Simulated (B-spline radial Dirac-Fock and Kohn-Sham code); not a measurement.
Core-level shifts of thorium with charge state

Level of theory: ΔSCF Dirac-Fock with Breit, self-energy and vacuum polarisation, finite nucleus, configuration average; a radial finite-basis atomic code. Each ion is free and in its tabulated ground configuration. The model has no electron correlation.

Reference: Th⁷⁺, [Xe] 4f14 5d10 6s2 6p3, with L1 (2s) 20569.5 eV, L2 (2p1/2) 19784.5 eV, M2 (3p1/2) 4928.9 eV, M3 (3p3/2) 4144.9 eV, N2 (4p1/2) 1268.0 eV, Kα1 (K-L3) 93343.0 eV, Kβ1 (K-M3) 105590.0 eV, Lℓ (L3-M1) 11109.1 eV. Shifts from it, in eV (a dash: the subshell is empty, belongs to an open shell averaged over j, or its hole state is left out as unreliable):

| ion | configuration | L1 (2s) | L2 (2p1/2) | M2 (3p1/2) | M3 (3p3/2) | N2 (4p1/2) | Kα1 | Kβ1 | Lℓ |
| --- | --- | --- | --- | --- | --- | --- | --- | --- | --- |
| Th⁸⁺ | [Xe] 4f14 5d10 6s2 6p2 | +17.2 | +17.3 | +17.0 | +16.9 | +16.8 | +0.32 | +0.54 | +0.19 |
| Th⁹⁺ | [Xe] 4f14 5d10 6s2 6p1 | +35.0 | +35.1 | +34.6 | +34.5 | +34.2 | +0.68 | +1.14 | +0.40 |
| Th¹⁰⁺ | [Xe] 4f14 5d10 6s2 | +53.3 | +53.5 | +52.7 | +52.6 | +52.0 | +1.08 | +1.81 | +0.64 |
| Th¹¹⁺ | [Xe] 4f14 5d10 6s1 | +73.8 | +74.1 | +73.0 | +72.9 | +72.1 | +1.39 | +2.38 | +1.06 |
| Th¹²⁺ | [Xe] 4f14 5d10 | +94.9 | +95.3 | +93.9 | +93.7 | +92.6 | +1.96 | +3.24 | +1.38 |
| Th¹³⁺ | [Xe] 4f14 5d9 | +125.5 | +126.0 | +123.9 | +123.6 | +121.6 | +1.93 | +3.93 | +2.07 |
| Th¹⁴⁺ | [Xe] 4f14 5d8 | ? | ? | ? | ? | ? | ? | ? | ? |
| Th¹⁵⁺ | [Xe] 4f14 5d7 | +189.2 | +189.8 | +186.2 | +185.7 | +181.7 | +1.89 | +5.58 | +3.64 |
| Th¹⁶⁺ | [Xe] 4f14 5d6 | +222.3 | +223.0 | +218.5 | +217.8 | +212.8 | +1.89 | +6.54 | +4.53 |
| Th¹⁷⁺ | [Xe] 4f14 5d5 | +256.3 | +257.0 | +251.5 | +250.7 | +244.5 | +1.90 | +7.59 | +5.50 |

Task: Give the missing shifts for Th¹⁴⁺.

Result: L1 (2s) +156.9, L2 (2p1/2) +157.5, M2 (3p1/2) +154.6, M3 (3p3/2) +154.3, N2 (4p1/2) +151.4, Kα1 +1.90, Kβ1 +4.72, Lℓ +2.82 (eV).

Over this range L1 (2s) moves by +256.3 eV and Kα1 by +1.9 eV: a line is a difference of two levels that shift in the same direction.

Values without a named source are computed, but for edge energies of neutral atoms, which are taken from tables.
